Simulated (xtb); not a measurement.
xtb input (GFN2-xTB):

```bash
xtb mol.xyz --gfn 2 --sp --chrg 0 --uhf 1
```
mol.xyz:
```
17

C      2.84214717     0.33780491     0.55367020
C      1.51447254     0.73552843    -0.08233394
C      0.56585558    -0.46021559    -0.25395372
C     -0.71812099    -0.10937590    -0.87099851
C     -1.99690962    -0.05272346    -0.60275833
C     -2.63852715    -0.43867608     0.71143765
H      3.50103613     1.20030562     0.66657128
H      2.69090078    -0.09754600     1.54450717
H      3.36484245    -0.40301356    -0.05628063
H      1.01758411     1.49449296     0.52730451
H      1.68829970     1.19111952    -1.06020557
H      0.38333392    -0.91910422     0.73136598
H      1.06506807    -1.22988298    -0.85341805
H     -2.68283456     0.29717892    -1.37329199
H     -1.89970165    -0.77838840     1.43685697
H     -3.17483869     0.41105515     1.14204598
H     -3.36719558    -1.24027097     0.56416405
```

Output:

```
-----------------------------------------------------------
     |                   =====================                   |
     |                           x T B                           |
     |                   =====================                   |
     |                         S. Grimme                         |
     |          Mulliken Center for Theoretical Chemistry        |
     |                    University of Bonn                     |
      -----------------------------------------------------------

   xtb is free software: you can redistribute it and/or modify it under
   the terms of the GNU Lesser General Public License as published by
   the Free Software Foundation, either version 3 of the License, or
   (at your option) any later version.

   xtb is distributed in the hope that it will be useful,
   but WITHOUT ANY WARRANTY; without even the implied warranty of
   MERCHANTABILITY or FITNESS FOR A PARTICULAR PURPOSE.  See the
   GNU Lesser General Public License for more details.

   Cite this work as:
   * C. Bannwarth, E. Caldeweyher, S. Ehlert, A. Hansen, P. Pracht,
     J. Seibert, S. Spicher, S. Grimme, WIREs Comput. Mol. Sci., 2020, 11,
     e01493. DOI: 10.1002/wcms.1493

   for GFN2-xTB:
   * C. Bannwarth, S. Ehlert and S. Grimme., J. Chem. Theory Comput., 2019,
     15, 1652-1671. DOI: 10.1021/acs.jctc.8b01176
   for GFN1-xTB:
   * S. Grimme, C. Bannwarth, P. Shushkov, J. Chem. Theory Comput., 2017,
     13, 1989-2009. DOI: 10.1021/acs.jctc.7b00118
   for GFN0-xTB:
   * P. Pracht, E. Caldeweyher, S. Ehlert, S. Grimme, ChemRxiv, 2019, preprint.
     DOI: 10.26434/chemrxiv.8326202.v1
   for GFN-FF:
   * S. Spicher and S. Grimme, Angew. Chem. Int. Ed., 2020, 59, 15665-15673.
     DOI: 10.1002/anie.202004239

   for ALPB and GBSA implicit solvation:
   * S. Ehlert, M. Stahn, S. Spicher, S. Grimme, J. Chem. Theory Comput.,
     2021, 17, 4250-4261. DOI: 10.1021/acs.jctc.1c00471

   for ddCOSMO and CPCM-X implicit solvation:
   * M. Stahn, S. Ehlert, S. Grimme, J. Phys. Chem. A,
     2023, XX, XXXX-XXXX. DOI: 10.1021/acs.jpca.3c04382

   for DFT-D4:
   * E. Caldeweyher, C. Bannwarth and S. Grimme, J. Chem. Phys., 2017,
     147, 034112. DOI: 10.1063/1.4993215
   * E. Caldeweyher, S. Ehlert, A. Hansen, H. Neugebauer, S. Spicher,
     C. Bannwarth and S. Grimme, J. Chem. Phys., 2019, 150, 154122.
     DOI: 10.1063/1.5090222
   * E. Caldeweyher, J.-M. Mewes, S. Ehlert and S. Grimme, Phys. Chem. Chem. Phys.
     2020, 22, 8499-8512. DOI: 10.1039/D0CP00502A

   for sTDA-xTB:
   * S. Grimme and C. Bannwarth, J. Chem. Phys., 2016, 145, 054103.
     DOI: 10.1063/1.4959605

   in the mass-spec context:
   * V. Asgeirsson, C. Bauer and S. Grimme, Chem. Sci., 2017, 8, 4879.
[...]
    * Orbital Energies and Occupations

         #    Occupation            Energy/Eh            Energy/eV
      -------------------------------------------------------------
         1        2.0000           -0.6200538             -16.8725
       ...           ...                  ...                  ...
         6        2.0000           -0.5242748             -14.2662
         7        2.0000           -0.5126596             -13.9502
         8        2.0000           -0.4918708             -13.3845
         9        2.0000           -0.4876070             -13.2685
        10        2.0000           -0.4806805             -13.0800
        11        2.0000           -0.4762748             -12.9601
        12        2.0000           -0.4634357             -12.6107
        13        2.0000           -0.4564937             -12.4218
        14        2.0000           -0.4415715             -12.0158
        15        2.0000           -0.4309580             -11.7270
        16        2.0000           -0.4256455             -11.5824
        17        2.0000           -0.3774889             -10.2720
        18        1.0000           -0.2985874              -8.1250 (HOMO)
        19                         -0.1775093              -4.8303 (LUMO)
        20                          0.0806788               2.1954
        21                          0.1212449               3.2992
        22                          0.1298209               3.5326
        23                          0.1412477               3.8435
        24                          0.1555325               4.2323
        25                          0.1637057               4.4547
        26                          0.1772679               4.8237
        27                          0.1897365               5.1630
        28                          0.2042981               5.5592
        29                          0.2149173               5.8482
       ...                                ...                  ...
        35                          0.7390123              20.1095
      -------------------------------------------------------------
                  HL-Gap            0.1210781 Eh            3.2947 eV
             Fermi-level           -0.2880432 Eh           -7.8381 eV

     #   Z          covCN         q      C6AA      α(0)
     1   6 C        3.750    -0.100    22.471     6.761
     2   6 C        3.801    -0.049    21.448     6.594
     3   6 C        3.802    -0.038    21.259     6.564
     4   6 C        1.966    -0.086    33.419     9.336
     5   6 C        2.882    -0.042    29.049     8.836
     6   6 C        3.752    -0.091    22.301     6.734
     7   1 H        0.924     0.033     2.543     2.494
     8   1 H        0.924     0.031     2.567     2.506
     9   1 H        0.924     0.033     2.547     2.496
    10   1 H        0.924     0.032     2.560     2.502
    11   1 H        0.924     0.036     2.503     2.474
    12   1 H        0.923     0.045     2.379     2.412
    13   1 H        0.924     0.046     2.371     2.408
    14   1 H        0.925     0.038     2.479     2.462
    15   1 H        0.925     0.033     2.538     2.492
    16   1 H        0.924     0.040     2.454     2.450
    17   1 H        0.924     0.039     2.461     2.453

 Mol. C6AA /au·bohr⁶  :       2224.386319
 Mol. C8AA /au·bohr⁸  :      48700.700912
 Mol. α(0) /au        :         71.973153

Wiberg/Mayer (AO) data.
largest (>0.10) Wiberg bond orders for each atom

 ---------------------------------------------------------------------------
     #   Z sym  total        # sym  WBO       # sym  WBO       # sym  WBO
 ---------------------------------------------------------------------------
     1   6 C    3.996 --     2 C    1.020     8 H    0.988     9 H    0.988
                             7 H    0.987
     2   6 C    3.996 --     1 C    1.020     3 C    0.987    10 H    0.979
                            11 H    0.978
     3   6 C    3.997 --     4 C    1.085     2 C    0.987    13 H    0.954
                            12 H    0.926
     4   6 C    3.314 --     5 C    2.009     3 C    1.085
     5   6 C    3.981 --     4 C    2.009     6 C    0.967    14 H    0.941
     6   6 C    3.989 --    15 H    0.986    16 H    0.974    17 H    0.974
                             5 C    0.967
     7   1 H    0.998 --     1 C    0.987
     8   1 H    0.999 --     1 C    0.988
     9   1 H    0.999 --     1 C    0.988
    10   1 H    0.999 --     2 C    0.979
    11   1 H    0.999 --     2 C    0.978
    12   1 H    0.995 --     3 C    0.926
    13   1 H    0.998 --     3 C    0.954
    14   1 H    0.997 --     5 C    0.941
    15   1 H    0.999 --     6 C    0.986
    16   1 H    0.998 --     6 C    0.974
    17   1 H    0.998 --     6 C    0.974
 ---------------------------------------------------------------------------

Topologies differ in total number of bonds
Writing topology from bond orders to xtbtopo.mol

molecular dipole:
                 x           y           z       tot (Debye)
 q only:        0.104      -0.060       0.186
   full:        0.075      -0.121       0.355       0.972
molecular quadrupole (traceless):
                xx          xy          yy          xz          yz          zz
Note: The following floating-point exceptions are signalling: IEEE_UNDERFLOW_FLAG IEEE_DENORMAL
normal termination of xtb
 q only:        1.356       0.027      -0.495      -0.665      -0.230      -0.861
  q+dip:        2.942      -0.497      -1.456      -1.294      -0.415      -1.486
   full:        2.128      -0.147      -0.798      -1.132      -0.297      -1.330

           -------------------------------------------------
          | TOTAL ENERGY              -18.336363331769 Eh   |
          | GRADIENT NORM               0.021723495408 Eh/α |
          | HOMO-LUMO GAP               3.294702905934 eV   |
           -------------------------------------------------

------------------------------------------------------------------------
------------------------------------------------------------------------
 total:
 SCF:
```
